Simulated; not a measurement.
Gas-phase electronic energies from the program, PBE0-D4/def2-TZVP geometries. CCSD(T)/CBS adds triple-zeta CCSD(T) − MP2 to the extrapolated MP2 energy (def2 sets, frozen cores). Functionals use def2-TZVPP. HSE06 is defined as in plane-wave codes. For Se outer-core shells are correlated without core-valence functions, which leaves a few kJ/mol of doubt a bond. Scalar relativity is left out up to krypton. One conformer a species, not always the lowest. Close contacts that the SMILES don't draw, and that count in the energies: O···B 1.75 Å in `BC(C)=O`.

`BBC(C)=O` + `O=C[SeH]` → `B[Se]C=O` + `BC(C)=O`  (cleavage of the B–B bond)

`BBC(C)=O`:

Cartesian coordinates in Å:
```
B -1.998 0.289 -0.686
B -0.440 -0.109 -0.970
C 0.755 0.338 -0.057
C 1.360 -0.378 1.104
O 1.147 1.418 -0.459
H -2.450 1.372 -0.922
H -2.753 -0.521 -0.219
H -0.112 -0.697 -1.965
H 2.198 0.189 1.511
H 1.694 -1.371 0.789
H 0.598 -0.530 1.875
```

`O=C[SeH]`:

Z-matrix (Å, degrees):
```
C
O 1 1.189
Se 1 1.928 2 123.0
H 1 1.105 2 124.0 3 -180.0
H 3 1.469 1 93.4 2 179.9
```

`B[Se]C=O`:

```xyz
7

B    -0.684    1.010   -0.737
Se   -0.747    0.322    1.032
C     0.664   -1.018    0.803
O     1.022   -1.749    1.662
H    -1.428    1.892   -1.027
H     0.099    0.541   -1.506
H     1.073   -0.997   -0.226
```

`BC(C)=O`:

```xyz
9

B    -1.304   -0.292    0.836
C    -0.026   -0.199    0.016
C     1.074    0.473   -0.687
O    -0.183   -1.426    0.110
H    -1.220   -0.290    2.027
H    -2.352   -0.281    0.263
H     1.594    1.127    0.020
H     1.768   -0.241   -1.132
H     0.650    1.128   -1.454
```

```
             level  ΔE (kJ/mol)  difference from CCSD(T)/CBS
            PBE-D4        -87.9                         11.0
         r2SCAN-D4        -87.8                         11.1
            B97M-V        -76.6                         22.3
        r2SCANh-D4        -90.1                          8.8
          HSE06-D4        -92.1                          6.8
      CAM-B3LYP-D4        -86.3                         12.6
            B2PLYP        -92.9                          6.0
          PBE-QIDH       -102.1                         -3.2
               PBE        -87.6                         11.3
             HSE06        -91.9                          7.0
         CAM-B3LYP        -86.2                         12.7
  CCSD(T)/def2-SVP       -100.6                         -1.7
     HF/def2-TZVPP        -68.2                         30.7
SCS-MP2/def2-QZVPP       -102.9                         -4.0
     MP2/CBS(def2)       -112.2                        -13.3
    CCSD/CBS(def2)        -92.4                          6.5
       CCSD(T)/CBS        -98.9                            0
```

Largest T1 diagnostic among the species: 0.019.

From BLYP to BHLYP (50 % exact exchange), in def2-TZVPP and without D4, ΔE moves by −5.5 kJ/mol. In def2-TZVPP, CCSD(T) changes the Hartree–Fock value by −32.4 kJ/mol (the triples alone add −6.5 kJ/mol) and MP2 changes it by −45.7 kJ/mol.

CCSD(T)/CBS has its own doubt, a few kJ/mol and more with outer-core shells, so smaller differences from it don't rank the levels.

Wall-clock times of runs on species here (5 to 11 atoms): PBE-D4/def2-TZVPP single point (4 runs), 1.9 to 3.7 s each; CAM-B3LYP-D4/def2-TZVPP single point (4 runs), 2.3 to 4.7 s each; CCSD(T)/def2-SVP single point (4 runs), 1.9 to 7.5 s each; B97M-V/def2-TZVPP single point (4 runs), 7 to 15 s each; PBE0-D4/def2-TZVP relaxation (4 runs), 23 to 57 s each; PBE0-D4/def2-TZVP vibrational analysis (4 runs), 69 s to 3.7 min each. They ran on 2 threads of various Arm Neoverse processors. The hosts were shared, so the times are rough. The program was a development build.
